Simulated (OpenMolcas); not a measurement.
**What dynamic correlation does to the levels of Cm2+**

- Program: OpenMolcas
- Basis: ANO-RCC-VTZP [9s8p6d4f2g1h]
- Scalar Hamiltonian: DKH2, point nucleus
- Active space: 8 electrons in 7 orbitals (5f)
- State averaging: 2S+1 = 7 even, 7 roots; 2S+1 = 5 even, 140 roots (105 in the spin-orbit step); 2S+1 = 3 even, 259 roots kept (CI in the orbitals of an earlier block, 141 in the spin-orbit step); 2S+1 = 1 even, 247 roots kept (CI in the orbitals of an earlier block, 47 in the spin-orbit step)
- Spin-orbit coupling: RASSI with atomic mean-field integrals over the reference wave functions, term energies averaged over their components

Methods on the same reference wave functions:
A. CASSCF
B. SS-CASPT2, IPEA 0.25 Eh, imaginary shift 0.1 Eh (closed shells correlated: 6s 6p)
C. MS-CASPT2, IPEA 0.25 Eh, imaginary shift 0.1 Eh (closed shells correlated: 6s 6p)

Energies in cm-1 above 5f8 7F6.

```csv
Level,A,B,C
5f8 7F6,0.0,0.0,0.0
5f8 7F5,3978,4170,4170
5f8 7F4 [58 %],4998,4230,4230
5f8 7F3 [72 %],6897,6540,6540
5f8 7F2 [68 %],7854,7260,7260
5f8 7F1 [73 %],8761,8350,8350
5f8 7F0 [73 %],9177,8770,8770
5f8 5D4(1) [58 %],16883,14250,14250
5f8 5L10,21980,21760,21760
5f8 5L9,25087,24660,24660
5f8 5L6 [53 %],25207,23920,23920
5f8 3P2 [51 %],25310,20920,20920
5f8 5L8 [54 %],25665,24530,24530
5f8 5G4(1) [58 %],26042,23030,23030
5f8 5G2(1),27075,23670,23670
5f8 5I8 [64 %],31813,29350,29350
5f8 5F5 [60 %],31904,27370,27370
```

Between B and C no level of the table moves by more than 5 cm-1.

From A to B the spin-free energies of the other terms of 5f8 shown, above 7F, scale by factors of 0.75 to 0.96, as is usual when dynamic correlation screens the repulsion within a d or f shell.

The lowest spin-free term lies below A's lowest term by 0.679 hartree in B, 0.679 hartree in C.

Term energies are means over components that CASPT2 splits; among the terms shown or strongly mixed into the levels shown the widest spread is 330 cm-1 (5f8 5K, B). High states are left out of the spin-orbit mixing, so the order of close 5f levels may be wrong. Terms from blocks run as CI alone lack orbitals of their own. Without dynamic correlation excited terms often stand tens of per cent too high (terms of higher spin than the ground term too low), and those without a measured partner can miss by more than the paired ones (holds for A). Blocks of more than 70 roots (2S+1 = 5 even, 3 even) ran without multistate coupling (holds for C). Levels of configurations outside the active space are missing. Levels that lie high or do not pair safely by name in every column are left out.

A share in square brackets marks a mixed level and gives the weight of the term that names it, the lowest over the columns. A number in round brackets counts repeated terms of one configuration in the order of the reference energies.

Run times: of two timed runs behind this, the shorter needed 3.1 min of wall time and the longer 3.6 min, on one thread (processor not recorded).
